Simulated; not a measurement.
Born–Oppenheimer molecular dynamics of AlH8N3O (13 atoms, charge 0, multiplicity 1). It starts from a rough guess of a transition structure, not a stationary point.

Computed with UHF/6-31G.

```json
{
  "ensemble": "NVE (velocity Verlet)",
  "time step": "0.5 fs",
  "steps asked": "150",
  "starting velocities drawn for": "1000 K",
  "seed": "70127"
}
```

Frames 5 fs apart, positions in Å, forces in eV/Å.

Velocities at 0.0 fs (Å/ps):

```
Al 1.10 2.05 -3.04
O 1.63 2.06 5.98
N -8.92 -13.61 0.24
N 6.78 1.53 -4.11
H -16.77 -24.91 6.81
N -0.91 7.10 3.14
H 34.07 -1.25 24.55
H -56.75 -19.86 -50.35
H 17.18 17.98 -6.93
H -48.20 8.52 50.88
H 33.03 5.87 -6.94
H 57.90 -12.38 -17.97
H -33.60 7.48 -3.41
```

```xyz
13
Properties=species:S:1:pos:R:3:forces:R:3 time_fs=0.0 energy_less_start_eV=0.000 T=1000
Al -0.035 -0.443 0.267 0.81 2.18 -1.36
O 1.497 0.268 -1.112 -2.62 -0.26 1.21
N -1.233 -1.517 -0.487 -1.00 -0.71 -0.42
N 0.760 -0.625 1.841 0.52 -0.07 1.32
H 0.611 1.155 -0.854 -0.40 1.46 0.09
N -0.473 1.685 -0.271 2.18 -1.98 -0.88
H 1.484 0.030 -2.035 0.40 -0.21 0.12
H -1.668 -1.409 -1.392 0.38 0.09 0.55
H -1.664 -2.299 -0.016 0.42 0.36 -0.20
H 0.391 -1.058 2.676 0.10 0.25 -0.67
H 1.675 -0.245 2.042 -0.54 -0.28 -0.31
H -0.203 2.468 0.305 -0.24 -0.47 0.09
H -1.141 1.989 -0.963 -0.01 -0.37 0.47
13
Properties=species:S:1:pos:R:3:forces:R:3 time_fs=5.0 energy_less_start_eV=-0.283 T=1199
Al -0.027 -0.425 0.245 0.89 0.58 -1.93
O 1.486 0.276 -1.067 -1.80 -1.28 0.21
N -1.284 -1.573 -0.511 0.63 -0.36 2.51
N 0.793 -0.622 1.844 -1.62 0.02 -1.14
H 0.455 1.238 -0.840 -1.54 1.70 -0.19
N -0.463 1.699 -0.269 3.91 -2.59 -0.23
H 1.695 -0.018 -1.972 -0.14 0.18 1.35
H -1.780 -1.511 -1.353 -0.29 0.28 -0.87
H -1.637 -2.367 0.042 0.63 1.05 -0.80
H 0.300 -0.890 2.655 0.15 -0.16 0.63
H 1.700 -0.290 1.985 1.01 0.12 0.37
H 0.032 2.417 0.247 -1.32 -0.02 0.11
H -1.216 1.978 -0.841 -0.52 0.47 -0.04
13
Properties=species:S:1:pos:R:3:forces:R:3 time_fs=10.0 energy_less_start_eV=-0.725 T=1513
Al -0.010 -0.401 0.205 1.76 0.41 -2.54
O 1.445 0.269 -1.010 -2.18 -0.75 1.65
N -1.321 -1.620 -0.509 0.13 3.55 -2.60
N 0.811 -0.617 1.834 -1.46 0.40 2.00
H 0.192 1.588 -1.039 1.08 -0.62 -1.11
N -0.415 1.679 -0.270 -2.69 0.56 -0.50
H 1.902 -0.075 -1.748 0.53 -0.68 -0.45
H -1.917 -1.563 -1.408 2.01 -0.03 2.79
H -1.562 -2.377 0.028 -0.65 -1.94 1.08
H 0.238 -0.708 2.738 2.05 0.14 -2.34
H 1.799 -0.368 1.978 -1.52 -0.51 -0.06
H 0.016 2.390 0.273 -0.12 0.11 1.04
H -1.327 2.020 -0.630 1.06 -0.63 1.04
13
Properties=species:S:1:pos:R:3:forces:R:3 time_fs=15.0 energy_less_start_eV=-0.664 T=1476
Al 0.021 -0.374 0.144 0.99 -0.38 -1.05
O 1.382 0.244 -0.941 0.97 -1.95 -1.06
N -1.343 -1.633 -0.505 4.25 -0.54 6.84
N 0.808 -0.605 1.829 -0.51 0.25 -4.37
H 0.072 1.795 -1.268 -0.94 -0.53 3.61
N -0.392 1.670 -0.279 -0.53 1.56 -1.03
H 2.106 -0.195 -1.434 -1.31 0.64 1.07
H -1.868 -1.593 -1.255 -2.91 0.34 -4.36
H -1.518 -2.517 0.055 0.49 2.23 -1.38
H 0.389 -0.570 2.657 -2.38 -0.21 3.81
H 1.761 -0.507 1.969 1.69 0.09 -0.37
H -0.055 2.324 0.441 1.06 -1.10 -1.03
H -1.343 1.969 -0.298 -0.86 -0.42 -0.71
13
Properties=species:S:1:pos:R:3:forces:R:3 time_fs=20.0 energy_less_start_eV=-0.756 T=1536
Al 0.059 -0.351 0.074 -2.56 -1.68 1.40
O 1.325 0.196 -0.883 3.12 -0.76 -1.72
N -1.327 -1.627 -0.455 -0.26 4.32 -3.62
N 0.790 -0.586 1.798 -0.28 0.66 2.62
H -0.074 1.984 -1.198 -0.41 -0.69 1.22
N -0.402 1.675 -0.277 -2.48 -0.37 0.42
H 2.159 -0.247 -0.967 0.05 0.33 -0.45
H -1.962 -1.581 -1.350 2.28 0.03 2.99
H -1.436 -2.474 -0.034 -0.25 -2.34 1.40
H 0.370 -0.481 2.806 1.23 -0.59 -3.53
H 1.825 -0.654 1.878 -1.74 0.15 -0.08
H 0.106 2.081 0.470 0.69 0.42 0.10
H -1.395 1.804 -0.085 0.62 0.52 -0.74
13
Properties=species:S:1:pos:R:3:forces:R:3 time_fs=25.0 energy_less_start_eV=-0.405 T=1286
Al 0.074 -0.343 0.018 -5.97 -2.83 3.96
O 1.319 0.136 -0.850 5.72 0.51 -3.02
N -1.297 -1.582 -0.419 3.02 -0.64 3.51
N 0.766 -0.557 1.775 0.12 0.46 -5.88
H -0.184 2.061 -1.125 -0.29 -0.44 -0.17
N -0.448 1.674 -0.242 0.88 -0.94 0.75
H 2.168 -0.203 -0.616 0.75 0.29 -0.90
H -1.839 -1.539 -1.186 -2.09 0.26 -2.96
H -1.353 -2.536 -0.006 0.22 1.94 -0.43
H 0.411 -0.490 2.623 -2.01 0.11 4.34
H 1.712 -0.787 1.767 1.44 -0.29 0.44
H 0.326 1.874 0.412 -1.85 0.50 -0.25
H -1.411 1.760 -0.011 0.07 1.07 0.61
13
Properties=species:S:1:pos:R:3:forces:R:3 time_fs=30.0 energy_less_start_eV=-0.948 T=1671
Al 0.042 -0.357 -0.007 -2.01 -0.35 2.39
O 1.396 0.080 -0.859 4.26 0.12 -1.05
N -1.242 -1.525 -0.368 -1.78 -0.07 -2.68
N 0.739 -0.521 1.710 0.05 -0.45 2.44
H -0.343 2.104 -1.194 -0.33 -1.91 3.53
N -0.496 1.652 -0.191 -0.38 0.70 -3.69
H 2.269 -0.059 -0.459 -0.88 0.32 -1.18
H -1.855 -1.472 -1.222 1.22 -0.34 2.00
H -1.244 -2.438 0.033 -0.25 0.08 0.05
H 0.310 -0.526 2.691 1.03 -0.08 -2.85
H 1.692 -0.922 1.758 -1.29 0.69 0.23
H 0.300 1.810 0.381 0.17 1.05 0.46
H -1.381 1.938 0.172 0.19 0.24 0.35
13
Properties=species:S:1:pos:R:3:forces:R:3 time_fs=35.0 energy_less_start_eV=-0.899 T=1630
Al -0.005 -0.373 -0.010 4.76 3.56 1.00
O 1.522 0.028 -0.889 -2.10 -0.25 -0.75
N -1.200 -1.471 -0.340 -3.78 -1.88 -2.85
N 0.713 -0.487 1.655 -0.62 -0.20 0.89
H -0.484 1.959 -1.011 0.40 1.78 -5.02
N -0.555 1.631 -0.154 -0.15 -0.08 7.36
H 2.358 0.124 -0.501 1.10 0.02 0.36
H -1.839 -1.466 -1.124 0.31 -0.18 0.72
H -1.188 -2.342 0.099 -0.28 -1.06 0.56
H 0.235 -0.585 2.518 -0.67 0.27 0.32
H 1.560 -0.971 1.795 1.11 -0.07 -0.29
H 0.247 1.926 0.410 0.24 -0.58 -1.04
H -1.267 2.141 0.391 -0.32 -1.32 -1.25
13
Properties=species:S:1:pos:R:3:forces:R:3 time_fs=40.0 energy_less_start_eV=-0.395 T=1281
Al -0.016 -0.361 -0.004 5.83 3.62 -0.47
O 1.636 -0.026 -0.926 -1.68 0.19 0.45
N -1.210 -1.456 -0.341 -1.90 -4.72 1.38
N 0.684 -0.462 1.616 -0.31 -0.98 2.58
H -0.616 1.904 -1.181 -0.34 -1.03 4.31
N -0.611 1.619 -0.065 2.66 1.63 -4.80
H 2.477 0.284 -0.567 -0.98 -0.48 -0.21
H -1.871 -1.500 -1.031 -1.63 -0.30 -1.56
H -1.199 -2.346 0.227 -0.19 2.00 -1.39
H 0.063 -0.582 2.416 0.79 0.19 -0.38
H 1.544 -0.966 1.769 -0.29 0.57 0.05
H 0.300 1.983 0.258 -0.83 -0.54 -0.23
H -1.294 2.135 0.425 -1.13 -0.17 0.28
13
Properties=species:S:1:pos:R:3:forces:R:3 time_fs=45.0 energy_less_start_eV=-0.210 T=1158
Al 0.023 -0.319 -0.003 2.79 0.35 -2.30
O 1.718 -0.080 -0.958 -2.66 0.28 0.65
N -1.264 -1.495 -0.349 -3.16 2.37 -4.64
N 0.654 -0.448 1.610 -1.22 -0.63 3.13
H -0.818 1.752 -0.896 -1.32 1.03 -6.82
N -0.640 1.627 -0.018 -0.26 -1.45 3.94
H 2.489 0.388 -0.641 -0.37 -0.34 -0.01
H -2.068 -1.587 -1.067 2.72 0.37 2.15
H -1.261 -2.232 0.235 -0.15 -3.00 2.06
H -0.068 -0.557 2.359 2.09 0.06 -0.79
H 1.545 -0.873 1.773 -0.35 0.24 0.60
H 0.273 1.964 0.133 0.40 1.17 1.29
H -1.456 2.008 0.457 1.49 -0.45 0.75
13
Properties=species:S:1:pos:R:3:forces:R:3 time_fs=50.0 energy_less_start_eV=-0.332 T=1242
Al 0.088 -0.272 -0.021 0.70 -1.99 -2.15
O 1.757 -0.130 -0.982 -3.51 -0.25 0.53
N -1.345 -1.527 -0.383 5.15 0.25 5.54
N 0.618 -0.441 1.639 1.49 0.18 -0.39
H -1.095 1.698 -1.033 1.84 0.56 3.93
N -0.671 1.622 0.018 -0.15 0.42 -3.77
H 2.457 0.423 -0.702 0.76 0.35 0.24
H -2.040 -1.637 -0.974 -3.62 -0.43 -3.55
H -1.348 -2.311 0.343 0.10 1.99 -1.92
H 0.023 -0.544 2.369 -1.83 -0.24 2.38
H 1.517 -0.747 1.891 0.74 -0.08 0.09
H 0.222 2.159 0.209 -2.39 -0.63 -0.69
H -1.416 1.807 0.681 0.73 -0.14 -0.26
13
Properties=species:S:1:pos:R:3:forces:R:3 time_fs=55.0 energy_less_start_eV=-0.475 T=1339
Al 0.160 -0.243 -0.057 -0.67 -2.83 -0.66
O 1.753 -0.178 -0.995 -1.03 1.37 0.98
N -1.388 -1.542 -0.387 -0.19 3.19 -3.05
N 0.593 -0.437 1.687 0.05 -0.30 4.38
H -1.170 1.798 -0.764 -2.88 0.85 -3.58
N -0.706 1.613 0.019 1.36 -1.89 3.57
H 2.467 0.442 -0.757 -0.85 -1.07 -0.47
H -2.174 -1.681 -1.117 2.68 0.64 2.03
H -1.426 -2.239 0.282 -0.02 -1.40 1.27
H -0.009 -0.548 2.587 1.41 0.32 -3.15
H 1.558 -0.600 2.019 -1.26 0.22 -0.86
H -0.091 2.331 0.201 2.08 1.46 0.01
H -1.252 1.586 0.863 -0.67 -0.55 -0.47
```

Of the whole run (75 fs, mean temperature of the second half 1354 K): The conserved energy stayed within 1.3 meV per atom of its start (net change 0.39 meV per atom), so the integration is sound. The system heated up, since it started high on the potential surface and ran downhill. A run of 0.075 ps of so small a system gives no equilibrium averages. The orbitals stay closed-shell, which can raise the energy where a bond breaks towards radicals; this wasn't checked here. Limits of this set-up: no polarisation functions.

Time of the run: 4.9 min on 1 thread of Arm Neoverse V1, with other jobs on the host, peak memory 0.16 GiB.
